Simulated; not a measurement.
`C[S][Sn][SH]` + `[OH][Cd][OH]` → `[OH][Sn][SH]` + `C[S][Cd][OH]`  (redistribution)

Gas-phase electronic energies from the program, PBE0-D4/def2-TZVP geometries. CCSD(T)/CBS is the MP2 limit (def2-TZVPP, def2-QZVPP) plus CCSD(T) − MP2 in def2-TZVPP, frozen cores. DFT in def2-TZVPP. def2 core potentials past Kr. For Cd, Sn outer-core shells are correlated without core-valence functions, which leaves a few kJ/mol of doubt a bond. Each species was taken in one conformer, which may not be the lowest.

(1) Is it downhill or uphill in electronic energy at CCSD(T)/CBS, and by how much? (Best estimate.)

(2) What do these levels give: ωB97M-V, MP2/def2-TZVPP, CCSD/def2-TZVPP, CCSD(T)/def2-TZVPP, SCS-MP2/def2-QZVPP, HF/CBS(def2)? (An estimate is asked.)

Largest T1 diagnostic among the species: 0.017.

Answers

(1) The program gave: Downhill: ΔE = -34.8 kJ/mol.

(2) The program gave: ωB97M-V -40.6, MP2/def2-TZVPP -33.0, CCSD/def2-TZVPP -36.9, CCSD(T)/def2-TZVPP -33.7, SCS-MP2/def2-QZVPP -35.9, HF/CBS(def2) -50.3 kJ/mol.

From PBE to PBE0 (25 % exact exchange), in def2-TZVPP and without D4, ΔE moves by −3.2 kJ/mol. The D4 term adds +6.9 kJ/mol with B3LYP and +3.7 kJ/mol with PBE0; it sums over pairs of atoms, weighted by their polarisabilities, and B3LYP, whose exchange is more repulsive, gets the larger term. In def2-TZVPP, CCSD(T) changes the Hartree–Fock value by +17.7 kJ/mol (the triples alone add +3.2 kJ/mol) and MP2 changes it by +18.4 kJ/mol.

B3LYP here is the variant with VWN-RPA as its local correlation; programs differ in this.

Wall-clock times of runs on species here (5 to 8 atoms): PBE0-D4/def2-TZVPP single point (4 runs), 0.5 to 4.5 s each on 2 to 4 threads; MP2/def2-QZVPP single point (3 runs), 1.9 to 11 s each on 4 threads; CCSD(T)/def2-QZVPP single point, 21 s on one NVIDIA H100 GPU, with 2 threads; PBE0-D4/def2-TZVP vibrational analysis (3 runs), 11 to 72 s each on 4 threads. They ran on various AMD EPYC and Arm Neoverse processors. The hosts and some GPUs were shared, and the program was a development build.
